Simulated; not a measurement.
Reactions of C4H6F2 (`CC(F)=CCF`).

Computed with an electronic-structure code on PBE0-D4/def2-TZVP structures; ΔE is electronic, products minus reactants. CBS: MP2 limit from def2 TZ/QZ plus the TZ coupled-cluster correction, frozen cores. This one scheme is used for every species, atoms too. Double bonds are as drawn, so ΔE can hold a change between cis and trans. DFT in def2-TZVPP. Open shells (•) are unrestricted, without spin–orbit coupling. Spin–orbit coupling would lower the free atoms: a little for C, F. Each species was taken in one conformer, which may not be the lowest.

```tsv
reaction	CCSD(T)/CBS(def2) (kJ/mol)
`C/C(F)=C/CF` + H–F → `FCC=C(F)F` + CH₄	45
`C/C(F)=C/CF` + H₂O → `C/C(F)=C\O` + fluoromethane	?
`C/C(F)=C/CF` → `C/C=C/C(F)F`	-19
`C/C(F)=C/CF` + H₂ → `C/C=C(/C)F` + H–F	?
`C/C(F)=C/CF` → 4 C• + 2 F• + 6 H•	4915
`C/C(F)=C/CF` + `CC(=O)OBCl` → `CB(Cl)OC(C)=O` + `F/C=C\CF`	-25
`C/C(F)=C/CF` + H₂ → `F/C=C\CF` + CH₄	-41
`C/C(F)=C/CF` + `[AlH2][SH]` → `C[S][AlH2]` + `F/C=C\CF`	?
`C/C(F)=C/CF` + H₂S → `FCS` + `C=C(C)F`	18
`C/C(F)=C/CF` → `C/C(F)=C(/C)F`	-4
```

Question: Fill in the missing values. (An estimate is asked.)

Answer: Computed: `C/C(F)=C/CF` + H₂O → `C/C(F)=C\O` + fluoromethane: +69.7 kJ/mol; `C/C(F)=C/CF` + H₂ → `C/C=C(/C)F` + H–F: -110.2 kJ/mol; `C/C(F)=C/CF` + `[AlH2][SH]` → `C[S][AlH2]` + `F/C=C\CF`: +46.2 kJ/mol.

Largest T1 diagnostic: 0.014, for `CC(=O)OBCl`.

Wall-clock times of runs on species here (2 to 13 atoms): PBE0-D4/def2-TZVPP single point (19 runs), 0.05 to 3.8 s each on 2 to 4 threads, plus one NVIDIA H100 GPU for one of the runs; PBE0-D4/def2-TZVP vibrational analysis (17 runs), 0.15 s to 3.1 min each on 2 to 4 threads. They ran on various AMD EPYC, Arm Neoverse and Intel Xeon processors (where recorded). Some hosts and some GPUs were shared, so the times are rough. The program was a development build.
